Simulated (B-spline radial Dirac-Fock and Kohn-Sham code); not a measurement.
Model: multi-electron Dirac-Fock with separately optimised hole states, Breit and Lamb-shift corrections added in first order. Program: a radial B-spline solver. Free neutral atoms.

Task: Order these X-ray lines by photon energy, lowest first.
A. Tc Lη
B. In Lα1
C. Xe Lα1
D. Os Mα1
E. Au Mγ
F. U Mζ1

Result: D (1913.1 eV), A (2247.1 eV), E (2411.8 eV), F (2502.6 eV), B (3287.8 eV), C (4110.7 eV).

Values without a named source are computed, but for edge energies of neutral atoms, which are taken from tables.
